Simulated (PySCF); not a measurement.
## $^{19}$F chemical shifts

Computational details: σ from GIAO-PBE0/pcSseg-1, structure optimised with GFN2-xTB, in PySCF 2.14 (isolated molecule, one conformer, relativity neglected, averaged over atoms made equivalent by symmetry, fast rotation or ring inversion).

Shieldings were converted by a linear fit to measured shifts: $^{19}$F (scatter 6.0 ppm rms, 7.0 ppm with the 5 outliers that the fit left out vs CFCl3, solution or neat liquid, with a term for F on sp3 carbon). Occasional misses reach two or three times the rms, and more in compound classes unlike the fitted ones.

Q: Give the $^{19}$F shifts of `O=C(C1[SiH2]C[SiH2]1)C(F)(F)F`.

A: 
```csv
compound,environment,δ (ppm)
O=C(C1[SiH2]C[SiH2]1)C(F)(F)F,fluorine of a CF3 group (×3),-76.6
```

Q: Order these by $^{19}$F shift, lowest first.
A. C#C[SiH2][C@@H](F)[SiH2]CCl
B. C=C[Si@@H](Cl)/C(F)=C\[SiH3]
C. C#C[SiH2][C@H]([SiH3])OC(F)(F)F
D. C=C[Si@@]1(Cl)C[SiH2][C@@H]1F
E. C[C@H](C(=O)C[SiH3])C(F)(F)F

A: A (-277.9 ppm, fluorine on an sp3 carbon), D (-249.9 ppm, fluorine on an sp3 carbon), E (-69.8 ppm, fluorine of a CF3 group), C (-59.1 ppm, fluorine of an OCF3 group), B (-45.1 ppm, vinylic fluorine).

Time and hardware: 6 timed runs behind this (PBE0/pcSseg-1 NMR shielding; inputs of 16 to 19 atoms) took 32 s to 2.8 min of wall time each (median 65 s), on one thread of various Arm Neoverse and Intel Xeon processors. The hosts were shared with other jobs.
